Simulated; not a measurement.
# Molecular dynamics of BrCl$_{2}$GaH$_{2}$

input.yaml

```yaml
crystal:
  periodic: [false, false, false]
  atoms:
    - { symbol: Ga, position_ang: [0.014904, -0.228876, -0.007824] }
    - { symbol: H, position_ang: [0.021984, 0.055186, 1.655844] }
    - { symbol: Cl, position_ang: [1.883202, 0.200305, -0.974989] }
    - { symbol: Cl, position_ang: [-1.884701, 0.119563, -0.946021] }
    - { symbol: Br, position_ang: [0.074491, -2.615461, 1.076764] }
    - { symbol: H, position_ang: [0.046322, -1.074418, 1.742224] }
basis:
  gaussian: { orbitals: def2-SVP }
hamiltonian:
  xc: b3lyp
md:
  timestep: 0.5
  n_steps: 196
  ensemble: nve
  temperature: 300.0
  initial_velocities: maxwell_boltzmann
  seed: 9186
```

Run as:

```bash
$ dft run input.yaml --threads 2 --pin off --max-ram 3072MiB --backend cpu --events-out ev --progress --plain --runs-dir out
```

It starts at the highest image of a converged band, a first-order saddle point between two minima.

Output, in part (one step line in 4, the closing report, with atoms numbered from 0):

```
md step     0: t =     0.00 fs  T =   300.0 K  F+E_penalty+E_count = -147484.48654257 eV  E_kin = 0.155112 eV  conserved = -147484.33143057 eV  (25 SCF iters)
md step     4: t =     2.00 fs  T =   279.2 K  F+E_penalty+E_count = -147484.47575804 eV  E_kin = 0.144340 eV  conserved = -147484.33141840 eV  (29 SCF iters)
md step     8: t =     4.00 fs  T =   233.3 K  F+E_penalty+E_count = -147484.45197203 eV  E_kin = 0.120650 eV  conserved = -147484.33132227 eV  (30 SCF iters)
md step    12: t =     6.00 fs  T =   213.6 K  F+E_penalty+E_count = -147484.44166380 eV  E_kin = 0.110427 eV  conserved = -147484.33123648 eV  (29 SCF iters)
md step    16: t =     8.00 fs  T =   260.4 K  F+E_penalty+E_count = -147484.46592583 eV  E_kin = 0.134620 eV  conserved = -147484.33130628 eV  (30 SCF iters)
md step    20: t =    10.00 fs  T =   342.5 K  F+E_penalty+E_count = -147484.50855309 eV  E_kin = 0.177077 eV  conserved = -147484.33147610 eV  (30 SCF iters)
md step    24: t =    12.00 fs  T =   392.2 K  F+E_penalty+E_count = -147484.53419117 eV  E_kin = 0.202763 eV  conserved = -147484.33142847 eV  (30 SCF iters)
md step    28: t =    14.00 fs  T =   427.6 K  F+E_penalty+E_count = -147484.55238970 eV  E_kin = 0.221111 eV  conserved = -147484.33127888 eV  (27 SCF iters)
md step    32: t =    16.00 fs  T =   504.1 K  F+E_penalty+E_count = -147484.59204951 eV  E_kin = 0.260659 eV  conserved = -147484.33139008 eV  (28 SCF iters)
md step    36: t =    18.00 fs  T =   576.5 K  F+E_penalty+E_count = -147484.62964225 eV  E_kin = 0.298067 eV  conserved = -147484.33157518 eV  (28 SCF iters)
md step    40: t =    20.00 fs  T =   576.9 K  F+E_penalty+E_count = -147484.62966813 eV  E_kin = 0.298276 eV  conserved = -147484.33139176 eV  (27 SCF iters)
md step    44: t =    22.00 fs  T =   579.1 K  F+E_penalty+E_count = -147484.63066182 eV  E_kin = 0.299434 eV  conserved = -147484.33122811 eV  (27 SCF iters)
md step    48: t =    24.00 fs  T =   639.5 K  F+E_penalty+E_count = -147484.66215757 eV  E_kin = 0.330639 eV  conserved = -147484.33151865 eV  (28 SCF iters)
md step    52: t =    26.00 fs  T =   661.8 K  F+E_penalty+E_count = -147484.67370472 eV  E_kin = 0.342188 eV  conserved = -147484.33151682 eV  (28 SCF iters)
md step    56: t =    28.00 fs  T =   646.7 K  F+E_penalty+E_count = -147484.66572518 eV  E_kin = 0.334371 eV  conserved = -147484.33135432 eV  (27 SCF iters)
md step    60: t =    30.00 fs  T =   666.4 K  F+E_penalty+E_count = -147484.67593993 eV  E_kin = 0.344575 eV  conserved = -147484.33136536 eV  (27 SCF iters)
md step    64: t =    32.00 fs  T =   714.7 K  F+E_penalty+E_count = -147484.70102765 eV  E_kin = 0.369536 eV  conserved = -147484.33149149 eV  (28 SCF iters)
md step    68: t =    34.00 fs  T =   739.1 K  F+E_penalty+E_count = -147484.71352270 eV  E_kin = 0.382136 eV  conserved = -147484.33138698 eV  (28 SCF iters)
md step    72: t =    36.00 fs  T =   756.8 K  F+E_penalty+E_count = -147484.72274813 eV  E_kin = 0.391273 eV  conserved = -147484.33147515 eV  (28 SCF iters)
md step    76: t =    38.00 fs  T =   741.1 K  F+E_penalty+E_count = -147484.71466344 eV  E_kin = 0.383192 eV  conserved = -147484.33147108 eV  (28 SCF iters)
md step    80: t =    40.00 fs  T =   707.0 K  F+E_penalty+E_count = -147484.69678988 eV  E_kin = 0.365545 eV  conserved = -147484.33124522 eV  (30 SCF iters)
md step    84: t =    42.00 fs  T =   742.7 K  F+E_penalty+E_count = -147484.71536486 eV  E_kin = 0.384021 eV  conserved = -147484.33134428 eV  (32 SCF iters)
md step    88: t =    44.00 fs  T =   803.5 K  F+E_penalty+E_count = -147484.74709191 eV  E_kin = 0.415453 eV  conserved = -147484.33163901 eV  (31 SCF iters)
md step    92: t =    46.00 fs  T =   777.9 K  F+E_penalty+E_count = -147484.73362284 eV  E_kin = 0.402210 eV  conserved = -147484.33141281 eV  (31 SCF iters)
md step    96: t =    48.00 fs  T =   752.7 K  F+E_penalty+E_count = -147484.72036447 eV  E_kin = 0.389176 eV  conserved = -147484.33118847 eV  (21 SCF iters)
md step   100: t =    50.00 fs  T =   806.9 K  F+E_penalty+E_count = -147484.74872837 eV  E_kin = 0.417202 eV  conserved = -147484.33152651 eV  (31 SCF iters)
md step   104: t =    52.00 fs  T =   824.1 K  F+E_penalty+E_count = -147484.75757554 eV  E_kin = 0.426115 eV  conserved = -147484.33146058 eV  (30 SCF iters)
md step   108: t =    54.00 fs  T =   817.5 K  F+E_penalty+E_count = -147484.75392135 eV  E_kin = 0.422664 eV  conserved = -147484.33125688 eV  (22 SCF iters)
md step   112: t =    56.00 fs  T =   865.2 K  F+E_penalty+E_count = -147484.77872116 eV  E_kin = 0.447351 eV  conserved = -147484.33137021 eV  (31 SCF iters)
md step   116: t =    58.00 fs  T =   929.3 K  F+E_penalty+E_count = -147484.81191049 eV  E_kin = 0.480464 eV  conserved = -147484.33144613 eV  (31 SCF iters)
md step   120: t =    60.00 fs  T =   986.2 K  F+E_penalty+E_count = -147484.84120339 eV  E_kin = 0.509885 eV  conserved = -147484.33131863 eV  (22 SCF iters)
md step   124: t =    62.00 fs  T =  1068.7 K  F+E_penalty+E_count = -147484.88408683 eV  E_kin = 0.552564 eV  conserved = -147484.33152277 eV  (30 SCF iters)
md step   128: t =    64.00 fs  T =  1115.5 K  F+E_penalty+E_count = -147484.90814060 eV  E_kin = 0.576737 eV  conserved = -147484.33140339 eV  (31 SCF iters)
md step   132: t =    66.00 fs  T =  1164.6 K  F+E_penalty+E_count = -147484.93342993 eV  E_kin = 0.602152 eV  conserved = -147484.33127769 eV  (22 SCF iters)
md step   136: t =    68.00 fs  T =  1262.4 K  F+E_penalty+E_count = -147484.98422300 eV  E_kin = 0.652736 eV  conserved = -147484.33148670 eV  (32 SCF iters)
md step   140: t =    70.00 fs  T =  1325.0 K  F+E_penalty+E_count = -147485.01667621 eV  E_kin = 0.685094 eV  conserved = -147484.33158262 eV  (32 SCF iters)
md step   144: t =    72.00 fs  T =  1320.2 K  F+E_penalty+E_count = -147485.01387640 eV  E_kin = 0.682619 eV  conserved = -147484.33125727 eV  (32 SCF iters)
md step   148: t =    74.00 fs  T =  1365.1 K  F+E_penalty+E_count = -147485.03712841 eV  E_kin = 0.705801 eV  conserved = -147484.33132767 eV  (26 SCF iters)
md step   152: t =    76.00 fs  T =  1435.3 K  F+E_penalty+E_count = -147485.07372774 eV  E_kin = 0.742118 eV  conserved = -147484.33160961 eV  (31 SCF iters)
md step   156: t =    78.00 fs  T =  1425.7 K  F+E_penalty+E_count = -147485.06857785 eV  E_kin = 0.737136 eV  conserved = -147484.33144232 eV  (31 SCF iters)
md step   160: t =    80.00 fs  T =  1398.9 K  F+E_penalty+E_count = -147485.05453922 eV  E_kin = 0.723272 eV  conserved = -147484.33126711 eV  (22 SCF iters)
md step   164: t =    82.00 fs  T =  1424.2 K  F+E_penalty+E_count = -147485.06783642 eV  E_kin = 0.736389 eV  conserved = -147484.33144778 eV  (31 SCF iters)
md step   168: t =    84.00 fs  T =  1433.7 K  F+E_penalty+E_count = -147485.07278173 eV  E_kin = 0.741284 eV  conserved = -147484.33149781 eV  (31 SCF iters)
md step   172: t =    86.00 fs  T =  1406.1 K  F+E_penalty+E_count = -147485.05831022 eV  E_kin = 0.726984 eV  conserved = -147484.33132603 eV  (31 SCF iters)
md step   176: t =    88.00 fs  T =  1392.1 K  F+E_penalty+E_count = -147485.05125097 eV  E_kin = 0.719786 eV  conserved = -147484.33146541 eV  (32 SCF iters)
md step   180: t =    90.00 fs  T =  1357.4 K  F+E_penalty+E_count = -147485.03318594 eV  E_kin = 0.701838 eV  conserved = -147484.33134806 eV  (32 SCF iters)
md step   184: t =    92.00 fs  T =  1342.8 K  F+E_penalty+E_count = -147485.02556743 eV  E_kin = 0.694280 eV  conserved = -147484.33128729 eV  (26 SCF iters)
md step   188: t =    94.00 fs  T =  1368.2 K  F+E_penalty+E_count = -147485.03894998 eV  E_kin = 0.707429 eV  conserved = -147484.33152073 eV  (32 SCF iters)
md step   192: t =    96.00 fs  T =  1344.9 K  F+E_penalty+E_count = -147485.02689564 eV  E_kin = 0.695385 eV  conserved = -147484.33151064 eV  (32 SCF iters)
md step   196: t =    98.00 fs  T =  1288.2 K  F+E_penalty+E_count = -147484.99724169 eV  E_kin = 0.666072 eV  conserved = -147484.33116922 eV  (26 SCF iters)
Total energy: -147484.99751166 eV, -5419.9736896318 hartree
Atom 0 at     0.009308     0.367672     0.015395 Å, force     0.035703    -0.343385    -1.140344 eV/Å
Atom 1 at     0.055249     1.000431     1.377979 Å, force    -0.046331     0.212113     0.800346 eV/Å
Atom 2 at     1.797263     0.087506    -1.164014 Å, force     0.007225     0.015127     0.089860 eV/Å
Atom 3 at    -1.792506    -0.008305    -1.119301 Å, force     0.023963     0.035554     0.172554 eV/Å
Atom 4 at     0.080436    -3.027887     1.214827 Å, force     0.252264    -0.444522    -0.696186 eV/Å
Atom 5 at    -0.291112    -2.125812     2.211608 Å, force    -0.272825     0.525114     0.773770 eV/Å
Dipole moment:    -0.058677     0.020720     0.594630 e Å
```

All steps were run. The conserved energy stayed within 0.044 meV per atom of its start (net change 0.044 meV per atom), so the integration is sound. The kinetic energy rose, since the run started high on the potential surface and went downhill. It ends in pieces (BrH + Cl2GaH), so much of that is their flight and rotation, not heat. A run of 0.098 ps of so small a system gives no equilibrium averages. The orbitals stay closed-shell, which can raise the energy where a bond breaks towards radicals; this wasn't checked here.

Between its relaxed ends the band would form Ga1–Br5, H2–H6 and break Ga1–H2, Br5–H6. These pairs go: Ga1–Br5 2.62 → 3.60 Å, H2–H6 1.13 → 3.25 Å, Ga1–H2 1.69 → 1.50 Å, Br5–H6 1.68 → 1.39 Å. In the last frame they stand as before the step (other bonds may differ from the relaxed reactants and products). It ends as BrH + Cl2GaH. Pairs count as bonded within 1.25 times the sum of covalent radii (0.12 Å more for H–H).

Last frame:

```xyz
6
Properties=species:S:1:pos:R:3
Ga 0.009 0.368 0.015
H 0.055 1.000 1.378
Cl 1.797 0.087 -1.164
Cl -1.792 -0.008 -1.119
Br 0.080 -3.028 1.215
H -0.291 -2.126 2.212
```

Run time: 14 min on 2 threads of Arm Neoverse V1, with other jobs on the host, peak memory 0.29 GiB.
